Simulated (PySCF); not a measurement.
Spectrum to structure. Computed with PySCF 2.14.0, density-fitted response routines, TDDFT wB97X-D/def2-SVPD, vertical, gas phase, core orbitals frozen in the response. Geometries: GFN2-xTB, one conformer each.

```json
{"state": "S1", "E (eV)": "5.34", "λ (nm)": "232.3", "f": "0.015"}
{"state": "S2", "E (eV)": "5.56", "λ (nm)": "223.1", "f": "0.053"}
{"state": "S3", "E (eV)": "6.42", "λ (nm)": "193.0", "f": "0.015"}
{"state": "S4", "E (eV)": "6.55", "λ (nm)": "189.3", "f": "0.211"}
{"state": "S5", "E (eV)": "6.68", "λ (nm)": "185.5", "f": "0.098"}
{"state": "S6", "E (eV)": "7.05", "λ (nm)": "175.8", "f": "0.0024"}
{"state": "S7", "E (eV)": "7.09", "λ (nm)": "174.8", "f": "0.023"}
{"state": "S8", "E (eV)": "7.24", "λ (nm)": "171.2", "f": "0.017"}
```

Orbital energies (eV): HOMO-3 -10.91, HOMO-2 -9.89, HOMO-1 -9.89, HOMO -8.80, LUMO 0.63, LUMO+1 1.80, LUMO+2 1.98.

**Question.** Which candidate is it? All have the formula C4H8OSi2.
A. `C=C1C=CO[SiH2][SiH2]1`
B. `C#C[C@@H]1C[SiH2]O[SiH2]1`
C. `[SiH3]O[SiH]1C=CC=C1`
D. `C1=C[SiH2]C(=C)[SiH2]O1`

**Answer.** D. Its S1 lies at 5.34 eV; the nearest of the others has S1 at 4.84 eV. S1 is HOMO-2→LUMO (61%), HOMO→LUMO (32%). Löwdin shares by element: HOMO carbon 58% or more, oxygen 22%, silicon 6% or more; LUMO carbon 57% or more, silicon 18% (atoms not listed hold the other 24%). At the same level the other candidates give, for their lowest levels:
- `C=C1C=CO[SiH2][SiH2]1`: 4.84 eV (f 0.252); 5.21 eV (f 0.002); 5.99 eV (f 0.012); 6.24 eV (f 0.094); 6.38 eV (f 0.023); T1 3.03 eV; HOMO -8.05, LUMO 0.60 eV
- `[SiH3]O[SiH]1C=CC=C1`: 4.14 eV (f 0.042); 5.17 eV (f 0.002); 5.80 eV (f 0.006); 6.81 eV (f 0.000); 6.87 eV (f 0.010); T1 2.56 eV; HOMO -8.53, LUMO 0.03 eV
- `C#C[C@@H]1C[SiH2]O[SiH2]1`: 6.38 eV (f 0.002); 6.79 eV (f 0.005); 6.94 eV (f 0.001); 7.02 eV (f 0.003); 7.22 eV (f 0.014); T1 5.56 eV; HOMO -9.21, LUMO 1.74 eV
Triplets come from the Tamm–Dancoff approximation.

Run times: 4 timed runs behind this (TDDFT wB97X-D/def2-SVPD; inputs of 15 atoms) needed 28 to 47 s of wall time each, on one thread of various AMD EPYC, Arm Neoverse and Intel Xeon processors. The hosts were shared, so the times are rough.
